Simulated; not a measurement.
The same ligand exchange along the group B, Al, Ga, In.

Computed with an electronic-structure code on PBE0-D4/def2-TZVP structures; ΔE is electronic, products minus reactants. CCSD(T)/CBS is the MP2 limit (def2-TZVPP, def2-QZVPP) plus CCSD(T) − MP2 in def2-TZVPP, frozen cores. This one scheme is used for every species. DFT in def2-TZVPP. Elements past krypton have def2 core potentials. For Ga, In outer-core shells are correlated without core-valence functions, which leaves a few kJ/mol of doubt a bond. Scalar relativity is left out up to krypton. One conformer a species, not always the lowest.

| reaction | CCSD(T)/def2-SVP (kJ/mol) | LDA (SPW92) (kJ/mol) |
| --- | --- | --- |
| `FB(F)O[SiH3]` + `C#CS` → `C#CS[SiH3]` + `OB(F)F` | 27 | 15 |
| `[F][Al]([F])[O][SiH3]` + `C#CS` → `C#CS[SiH3]` + `[OH][Al]([F])[F]` | 56 | 34 |
| `[F][Ga]([F])[O][SiH3]` + `C#CS` → `C#CS[SiH3]` + `[OH][Ga]([F])[F]` | 43 | 22 |
| `[F][In]([F])[O][SiH3]` + `C#CS` → `C#CS[SiH3]` + `[OH][In]([F])[F]` | 47 | 20 |

Give the CCSD(T)/CBS values in the same order. (Estimate.)

The program gave: 27, 47, 36, 37 kJ/mol.

Largest T1 diagnostic: 0.018, for `[OH][In]([F])[F]`.

Wall-clock times of runs on species here (5 to 8 atoms): PBE0-D4/def2-TZVPP single point (10 runs), 0.75 to 4.8 s each; CCSD(T)/def2-QZVPP single point (2 runs), 68 s to 2.2 min each. They ran on 2 to 4 threads of various AMD EPYC, Arm Neoverse and Intel Xeon processors (where recorded). Some hosts were shared, and the program was a development build.
